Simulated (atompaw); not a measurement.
# Pseudopotential generation for francium: PAW (atompaw), PBE, scalar-relativistic.

| Item | Value |
| --- | --- |
| Element | francium |
| Generator | atompaw 4.2.0.5 |
| Type | PAW |
| Functional | PBE |
| Relativity | scalar-relativistic |
| Frozen core | [Xe] 4f14 5d10 |
| Valence charge | 9 |
| Reference configuration | 6s2 6p6 6d1 7s0 7p0 |
| Partial waves | 6s (bound): rc 2.75 bohr; 7s (bound, empty): rc 2.65 bohr; 6p (bound): rc 3.00 bohr; 7p (bound, empty): rc 3.00 bohr; 6d (bound): rc 3.00 bohr; 6d channel at 2.4 Ry: rc 3.00 bohr |
| Local potential | bessel scheme, radius 2.70 bohr |
| Core correction | smooth core density matched at 2.45 bohr |
| Augmentation charge | besselshape compensation charge, radius 2.30 bohr; PAW radius 3.00 bohr; waves and projectors: custom polynom vanderbiltortho |

Poles of the logarithmic derivatives, all-electron (AE) and pseudo (PS). s: poles at -1.9, 3.9 (AE) and -1.9, 3.9 (PS) Ry. p: poles at -0.3 (AE) and -0.3 (PS) Ry. d: poles at 1.8 (AE) and 1.8 (PS) Ry. Test radius 3.00 bohr.

- Cutoffs needed: 8 Ry and 15 Ry (the cutoffs (Ry, on a coarse ladder) from which the occupation-weighted sum of valence levels, in a spherical-Bessel basis at the reference potential, stays within 10 and 1 mRy of its value at 400 Ry)
- Ghost test: no extra level below or beside the all-electron valence levels (s, p, d, f tested) (spherical-Bessel basis up to 400 Ry, 20 bohr box)
- Lowest eigenvalue of the overlap operator: 0.17 (s channel)
- Overlap eigenvalues printed by atompaw (projector basis): 0.143, 0.202, 1.21, 63.3, 78.2, 1e+03
- Share of each valence orbital outside the PAW sphere: 6s 3 %, 7s 93 %, 6p 16 %, 7p 98 %, 6d 90 %

The atompaw run behind this took 31 s of wall time on one thread (processor not recorded).
